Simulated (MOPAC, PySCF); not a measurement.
C9H10O, SMILES `CO/C=C/c1ccccc1` (C–O–C–C torsion 0°, C–C–C–C torsion -5°), neutral singlet in the gas phase. 

Z-matrix (Å, degrees):
```
C
C 1 1.4089
H 2 1.0935 1 118.95
C 2 1.3954 3 119.61 1 179.87
H 4 1.0930 2 119.67 3 0.08
C 4 1.3967 5 120.10 2 179.98
H 6 1.0924 4 120.47 5 0.06
C 6 1.3995 7 120.38 4 -179.83
H 8 1.0930 6 119.94 7 0.12
C 8 1.3933 9 119.46 6 -179.76
H 10 1.0919 8 118.87 9 0.34
C 1 1.4680 2 118.83 3 0.08
C 12 1.3484 1 125.54 2 175.35
O 13 1.3470 12 127.58 1 179.88
H 12 1.0921 13 119.30 14 -0.66
H 13 1.0928 14 109.96 12 -179.82
C 14 1.4108 13 118.26 16 179.87
H 17 1.0978 14 106.83 13 -179.73
H 17 1.1049 18 109.35 14 -120.64
H 17 1.1049 18 109.31 19 -118.73
```
Charge 0, multiplicity 1.

All levels are single points at this geometry (B3LYP-D3(BJ)/def2-SVP); Pople sets use spherical d functions. Orbital energies aren't observables, and empty levels follow the basis.

B3LYP/3-21G in PySCF gives HOMO (eV) = -5.44.

### Question
Estimate the HOMO (eV) from each of these levels: B3LYP-D3(BJ)/def2-TZVP in PySCF; PBE-D3(BJ)/def2-TZVP in PySCF; M06-2X/6-31G* in PySCF; HF/6-31G* in PySCF; HF/STO-3G in PySCF; AM1 in MOPAC; PM3 in MOPAC; PM7 in MOPAC.

### Answer

| level | HOMO (eV) |
|---|---|
| B3LYP-D3(BJ)/def2-TZVP in PySCF | -5.74 |
| PBE-D3(BJ)/def2-TZVP in PySCF | -4.99 |
| M06-2X/6-31G* in PySCF | -6.75 |
| HF/6-31G* in PySCF | -7.63 |
| HF/STO-3G in PySCF | -5.87 |
| AM1 in MOPAC | -8.54 |
| PM3 in MOPAC | -8.64 |
| PM7 in MOPAC | -8.61 |
